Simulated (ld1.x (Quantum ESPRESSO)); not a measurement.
Pseudopotential generation for hafnium: RRKJ, PBE, scalar-relativistic.

ld1.x (Quantum ESPRESSO) 7.5 was run on this input:

```
&input
   title='Hf', zed=72., rel=1, dft='PBE', iswitch=3,
   config='[Xe] 4f14 5d2.5 6s1.5 6p0',
   nld=4, rlderiv=3.20, eminld=-7.0, emaxld=5.0, deld=0.02
 /
 &inputp
   pseudotype=2, tm=.false., lloc=-1, rcloc=2.25,
   nlcc=.false.,
   file_pseudopw='Hf.UPF', file_wfcaegen='ae.wfc', file_wfcncgen='nc.wfc', file_beta='beta', file_chi='chi'
 /
4
5S  1  0   2.00   0.00  1.60  1.60  0.0
5P  2  1   6.00   0.00  1.85  1.85  0.0
5D  3  2   2.50   0.00  2.95  2.95  0.0
4F  4  3  14.00   0.00  0.90  0.90  0.0
 &test
   configts(1)='4f14 5s2 5p6 5d2.5 6s1.5 6p0'
 /
```

Command:

```bash
ld1.x < Hf.in > Hf.out
```

Resulting log (shortened: banner, matrices, multipoles, cross overlaps and the repeated all-electron block are left out):

```
[... start of the log left out ...]

      Wfc   5D  rcut= 2.925  Estimated cut-off energy=       27.29 Ry
      This function has    0 nodes for 0 < r <    2.925

      Wfc   4F  rcut= 0.903  Estimated cut-off energy=      363.52 Ry
      This function has    0 nodes for 0 < r <    0.903

       Warning: n=2, l=0 expected 1 nodes, found 2
       Setting wfc to zero for this iteration
       (This warning will only be printed once per wavefunction)

     ------------------- End of pseudopotential generation -------------------

     Computing logarithmic derivative in   3.21267

       Warning: n=1, l=0 expected 0 nodes, found 1
       Setting wfc to zero for this iteration
       (This warning will only be printed once per wavefunction)

       Warning: n=4, l=3 expected 0 nodes, found 1
       Setting wfc to zero for this iteration
       (This warning will only be printed once per wavefunction)

       Warning: n=2, l=1 expected 0 nodes, found 1
       Setting wfc to zero for this iteration
       (This warning will only be printed once per wavefunction)

     [... 2 repeated lines left out ...]
       (This warning will only be printed once per wavefunction)

 %%%%%%%%%%%%%%%%%%%%%%%%%%%%%%%%%%%%%%%%%%%%%%%%%%%%%%%%%%%%%%%%%%%%%%%%%%%%%%
     Error in routine run_pseudo (1):
     Errors in PS-KS equation
 %%%%%%%%%%%%%%%%%%%%%%%%%%%%%%%%%%%%%%%%%%%%%%%%%%%%%%%%%%%%%%%%%%%%%%%%%%%%%%

     stopping ...
```

The run stopped because the pseudo-atom solver did not find the valence states with the expected number of nodes, which is the usual sign of a ghost state.

The run took about 0.68 s on one core of a shared server CPU.
